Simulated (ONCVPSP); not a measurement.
# U (Z = 92), ONCV: configuration errors across variants

```json
{
  "Element": "uranium",
  "Generator": "ONCVPSP 4.0.1",
  "Type": "optimised norm-conserving Vanderbilt (ONCV)",
  "Functional": "PBE",
  "Relativity": "scalar-relativistic",
  "Frozen core": "[Xe] 4f14 5d10",
  "Valence charge": "14",
  "Reference configuration": "5f3 6s2 6p6 6d1 7s1 (charge +1)",
  "Partial waves": "6s+7s: rc 2.25 bohr, ncon 4, nbas 9, qcut 6.2 1/bohr, 2 projectors; 6p: rc 1.95 bohr, ncon 5, nbas 9, qcut 4.8 1/bohr, 2 projectors, debl 1.5 Ha; 6d: rc 3.45 bohr, ncon 3, nbas 7, qcut 5.4 1/bohr, 2 projectors, debl 2.2 Ha; 5f: rc 1.35 bohr, ncon 5, nbas 8, qcut 7.8 1/bohr, 2 projectors, debl 1.3 Ha",
  "Local potential": "polynomial inside 1.35 bohr (lpopt 5, dvloc0 6 Ha)",
  "Core correction": "Teter function, fcfact 3.25, rcfact 1.45"
}
```

All-electron excitation energies from the reference (eV): (1) 5f3 6s2 6p6 6d1 7s2 -6.706; (2) 5f3 6s2 6p6 6d1 7s0 12.048; (3) 5f3 6s2 6p6 6d0 7s0 30.194.

5 further variants failed, have other tests or too few solved ones, and are left out.

Errors AE − PS in meV (a dash: test not solved or not reliable):

```
     change   (1)   (2)  (3)  bound ghosts  GHOST(+) flags above zero
       base  +3.3  -6.9  -22          none                       s, p
s: qcut 3.8  +2.8  -8.5  -20          none                       s, p
s: qcut 5.3  +3.2  -7.2  -21          none                       s, p
s: qcut 5.8  +3.3  -7.0  -21          none                       s, p
```

(1) Give the same row for: s: qcut 4.6.

Results:

(1) +3.0, -7.7, -21; bound ghosts: none; GHOST(+) flags above zero: s, p.

Time and hardware: 5 timed runs behind this took 4.9 to 5.6 s of wall time each (median 5 s), on one thread (processor not recorded).
